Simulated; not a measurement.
Coupled-cluster run, `B[SiH]1CC1=C`.

```yaml
crystal:
  periodic: [false, false, false]
  atoms:
    - {symbol: B, position_ang: [-0.390867, 1.297035, 1.885012]}
    - {symbol: Si, position_ang: [-1.034390, 0.362775, 0.286409]}
    - {symbol: C, position_ang: [0.027350, 0.518342, -1.293058]}
    - {symbol: C, position_ang: [0.259976, -0.703660, -0.512709]}
    - {symbol: C, position_ang: [1.005680, -1.790931, -0.519702]}
    - {symbol: H, position_ang: [-1.047814, 1.479446, 2.865702]}
    - {symbol: H, position_ang: [0.744814, 1.670246, 1.875359]}
    - {symbol: H, position_ang: [-2.437111, -0.054277, 0.052283]}
    - {symbol: H, position_ang: [-0.508072, 0.409308, -2.234200]}
    - {symbol: H, position_ang: [0.806993, 1.275945, -1.315098]}
    - {symbol: H, position_ang: [1.722982, -1.979551, -1.316458]}
    - {symbol: H, position_ang: [0.927458, -2.539978, 0.260362]}
basis:
  gaussian: {orbitals: def2-TZVPP}
correlation: {method: ccsd_t}
```

```sh
$ dft run in.yaml --threads 4 --pin off --events-out ev --progress --plain --max-ram 10444MiB
```

Output of the program, abridged:

```
Functional definition: HF
1540 factors; integrals over basis functions are off by at most 9.5e-4 eV
mean field evaluation 1: about -11730.4916 eV, gradient 3.5e1 eV
mean field evaluation 2: about -11730.7699 eV, gradient 3.5e1 eV
mean field evaluation 4: about -11734.6167 eV, gradient 5.4e0 eV
mean field evaluation 8: about -11734.7216 eV, gradient 4.2e-1 eV
mean field evaluation 16: about -11734.7228 eV, gradient 1.5e-6 eV
mean field -11734.72284108 eV, -431.2431103290 hartree, gradient 1.5e-6 eV, S^2 0.000000; 0 other end points of the search recorded, 0 dependent functions left out
9 core orbitals not correlated: weight in the atoms' cores, before any rotation towards them, 1.000 or more for the frozen orbitals, at most 0.000 for the correlated occupied ones
reference -11734.72284108 eV, -431.2431103290 hartree; 13, 13 occupied and 242, 242 virtual orbitals, 1540 factors
second order -19.27973936 eV of doubles, -0.00000000 eV of singles
cycle   1  -19.96719418 eV  change   -6.9e-1 eV  update   1.1e-1
cycle   2  -20.55240168 eV  change   -5.9e-1 eV  update   3.5e-2
cycle   3  -20.67623793 eV  change   -1.2e-1 eV  update   2.1e-2
cycle   4  -20.66751991 eV  change    8.7e-3 eV  update   7.3e-3
cycle   5  -20.66755414 eV  change   -3.4e-5 eV  update   5.0e-3
cycle   6  -20.66807312 eV  change   -5.2e-4 eV  update   2.0e-3
cycle   7  -20.66740087 eV  change    6.7e-4 eV  update   7.6e-4
cycle   8  -20.66744876 eV  change   -4.8e-5 eV  update   2.8e-4
cycle   9  -20.66749579 eV  change   -4.7e-5 eV  update   8.2e-5
cycle  10  -20.66745488 eV  change    4.1e-5 eV  update   3.0e-5
cycle  11  -20.66744917 eV  change    5.7e-6 eV  update   1.3e-5
perturbative correction -0.98118842 eV, -0.0360580095 hartree
Total energy: -11756.37147868 eV, -432.0386830866 hartree
```

It took 100 s on 4 threads of an Arm Neoverse V2 on a shared host, with 6.4 GiB of host memory at the peak.

Correlation energy per correlated electron: -0.833 eV. T1 diagnostic: 0.0159.
